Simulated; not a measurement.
C₅H₂₇O₂₀Sn₁₂²⁺ (started as a model of: [(RSn)12O14(OH)6]2+, R = Me/H). Charge 2, multiplicity 2. Geometry PBE-D4/def2-SVP, basis def2-TZVP.

Cartesian coordinates in Å:
```
Sn 0.271 1.807 3.335
Sn 1.595 -1.334 3.316
Sn -1.686 -0.854 2.507
Sn 3.385 -1.759 0.509
Sn -2.034 -0.972 -0.832
Sn 1.213 3.445 0.531
Sn -1.806 2.198 0.038
Sn 3.649 1.400 1.384
Sn 0.387 -3.043 0.020
Sn 1.320 -1.402 -2.767
Sn -0.001 1.748 -2.772
Sn 3.280 1.261 -1.956
O 0.267 -0.046 2.275
O -0.523 2.809 1.581
O 2.048 2.436 2.223
O 3.233 -0.471 2.209
O 1.721 -2.569 1.568
O -2.315 0.336 0.830
O -1.310 -2.134 0.818
O 3.935 0.094 -0.270
O 2.128 -2.364 -1.027
O -1.639 0.906 -1.660
O -0.420 -2.002 -1.669
O -0.104 2.989 -1.011
O 2.919 2.545 -0.264
O 1.328 0.450 -1.716
O 1.423 0.412 4.600
O -1.735 0.982 3.722
O -0.382 -2.049 3.783
O 0.167 -0.048 -3.982
O 3.261 -0.533 -3.151
O 2.009 2.457 -3.211
C -3.572 -1.652 3.160
C -3.883 -1.747 -1.576
C -3.505 3.488 -0.092
C 0.152 -5.161 -0.134
C -1.071 2.983 -4.164
H 2.095 0.672 5.262
H -2.089 0.966 4.634
H -0.595 -2.877 4.254
H -0.365 -0.287 -4.765
H 3.878 -0.765 -3.871
H 2.260 3.287 -3.658
H 2.488 -2.308 4.416
H -4.368 -0.968 2.815
H -3.695 -2.652 2.706
H -3.579 -1.727 4.263
H 4.755 -2.778 0.612
H -4.427 -0.930 -2.085
H -3.656 -2.563 -2.287
H -4.471 -2.131 -0.723
H 1.449 5.136 0.637
H -3.146 4.525 -0.222
H -4.115 3.174 -0.959
H -4.083 3.392 0.846
H 5.137 1.995 1.983
H -0.905 -5.385 -0.368
H 0.817 -5.521 -0.941
H 0.443 -5.613 0.833
H 1.423 -2.696 -3.894
H -1.003 4.033 -3.821
H -0.617 2.874 -5.168
H -2.127 2.654 -4.179
H 4.793 1.888 -2.476
```

| run | HOMO (eV) | LUMO (eV) |
| --- | --- | --- |
| A | -11.58 | -8.49 |
| B | -10.53 | -9.26 |
| C | -10.20 | -9.50 |
| D | -11.30 | -8.69 |

In the def2 sets Sn takes a core potential; there is no spin–orbit coupling. Single mean-field runs in def2-TZVP are fitted with def2-universal-jkfit.

HOMO and LUMO are taken over both spins.

Q: The runs used PBE, PBE0, r2SCAN, r2SCAN0. Estimate which is which.

A: A r2SCAN0 (25 % exact exchange); B r2SCAN (0 % exact exchange); C PBE (0 % exact exchange); D PBE0 (25 % exact exchange). Exact exchange lowers occupied and raises empty levels; among semilocal functionals meta-GGAs tend to open the gap a little, and such runs are hard to tell apart. The gap grows from 0.70 eV (PBE) to 3.09 eV (r2SCAN0).

Time and hardware: 4 timed runs behind this (inputs of 64 atoms) took 15 to 36 s of wall time each, on one NVIDIA H100 GPU, with 11 threads of AMD EPYC 7R13. For example: PBE-D4/def2-TZVP single point, 15 s. Launch command: `dft run in.yaml --threads 11 --pin off --events-out ev --progress --plain --max-ram 174080MiB --backend cuda --devices 0, --max-vram 75GiB`. The hosts were shared, and the program was a development build.
